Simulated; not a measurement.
All-electron atom: No2+ in [Rn] 5f14. All-electron calculation, Dirac Kohn-Sham, PBE, spin-unpolarised, spherical densities, finite nucleus; Fermi nuclear charge, rms radius 5.9 fm (estimated from 0.836 A^(1/3) + 0.57 fm). Program: a radial shooting solver on a logarithmic mesh with Libxc functionals.

Unscreened Slater integrals over Kohn-Sham orbitals (eV). Large and small components are both included.

\begin{tabular}{lr}
integral & value \\ \hline
F0(5f7/2,5f7/2) & 23.312 \\
F2(5f7/2,5f7/2) & 11.377 \\
F4(5f7/2,5f7/2) & 7.3843 \\
F6(5f7/2,5f7/2) & 5.4093 \\
F0(5f7/2,5f5/2) & 23.741 \\
F2(5f7/2,5f5/2) & 11.609 \\
F4(5f7/2,5f5/2) & 7.5438 \\
G2(5f7/2,5f5/2) & 11.586 \\
G4(5f7/2,5f5/2) & 7.5322 \\
G6(5f7/2,5f5/2) & 5.5217 \\
F0(5f7/2,6p3/2) & 17.323 \\
F2(5f7/2,6p3/2) & 7.1685 \\
G2(5f7/2,6p3/2) & 4.4256 \\
G4(5f7/2,6p3/2) & 3.2662 \\
F0(5f7/2,6p1/2) & 19.914 \\
G4(5f7/2,6p1/2) & 4.8272 \\
F0(5f5/2,5f5/2) & 24.192 \\
F2(5f5/2,5f5/2) & 11.865 \\
F4(5f5/2,5f5/2) & 7.7231 \\
F0(5f5/2,6p3/2) & 17.486 \\
F2(5f5/2,6p3/2) & 7.0762 \\
G2(5f5/2,6p3/2) & 4.1745 \\
G4(5f5/2,6p3/2) & 3.1110 \\
F0(5f5/2,6p1/2) & 20.162 \\
G2(5f5/2,6p1/2) & 6.4906 \\
F0(6p3/2,6p3/2) & 15.012 \\
F2(6p3/2,6p3/2) & 8.1702 \\
F0(6p3/2,6p1/2) & 16.316 \\
G2(6p3/2,6p1/2) & 7.9964 \\
F0(6p1/2,6p1/2) & 18.206 \\
\end{tabular}

Run time: the calculation behind this took 0.2 s of wall time on one thread (processor not recorded).
